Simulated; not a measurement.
All-electron atom: Cf+ in [Rn] 5f10 7p1 (not the ground configuration). All-electron calculation, Dirac Kohn-Sham, AM05, spin-unpolarised, spherical densities, finite nucleus; open shells are shared between the two j in proportion to 2j + 1; Fermi nuclear charge, rms radius 5.84 fm (estimated from 0.836 A^(1/3) + 0.57 fm). Program: a radial shooting solver on a logarithmic mesh with Libxc functionals.

Unscreened Slater integrals over Kohn-Sham orbitals (cm^-1). Large and small components are both included.

| integral | value |
|---|---|
| F0(7p3/2,7p3/2) | 38832 |
| F2(7p3/2,7p3/2) | 21529 |
| F0(7p3/2,7p1/2) | 41315 |
| G2(7p3/2,7p1/2) | 21369 |
| F0(7p3/2,5f7/2) | 49975 |
| F2(7p3/2,5f7/2) | 7301.4 |
| G2(7p3/2,5f7/2) | 1925.8 |
| G4(7p3/2,5f7/2) | 1693.7 |
| F0(7p3/2,5f5/2) | 50074 |
| F2(7p3/2,5f5/2) | 7003.0 |
| G2(7p3/2,5f5/2) | 1816.5 |
| G4(7p3/2,5f5/2) | 1600.4 |
| F0(7p1/2,7p1/2) | 44689 |
| F0(7p1/2,5f7/2) | 57261 |
| G4(7p1/2,5f7/2) | 2315.2 |
| F0(7p1/2,5f5/2) | 57394 |
| G2(7p1/2,5f5/2) | 2453.4 |
| F0(5f7/2,5f7/2) | 166530 |
| F2(5f7/2,5f7/2) | 80888 |
| F4(5f7/2,5f7/2) | 52295 |
| F6(5f7/2,5f7/2) | 38221 |
| F0(5f7/2,5f5/2) | 169480 |
| F2(5f7/2,5f5/2) | 82487 |
| F4(5f7/2,5f5/2) | 53389 |
| G2(5f7/2,5f5/2) | 82359 |
| G4(5f7/2,5f5/2) | 53324 |
| G6(5f7/2,5f5/2) | 38999 |
| F0(5f5/2,5f5/2) | 172570 |
| F2(5f5/2,5f5/2) | 84243 |
| F4(5f5/2,5f5/2) | 54608 |

Timing: the calculation behind this took 0.19 s of wall time on one thread (processor not recorded).
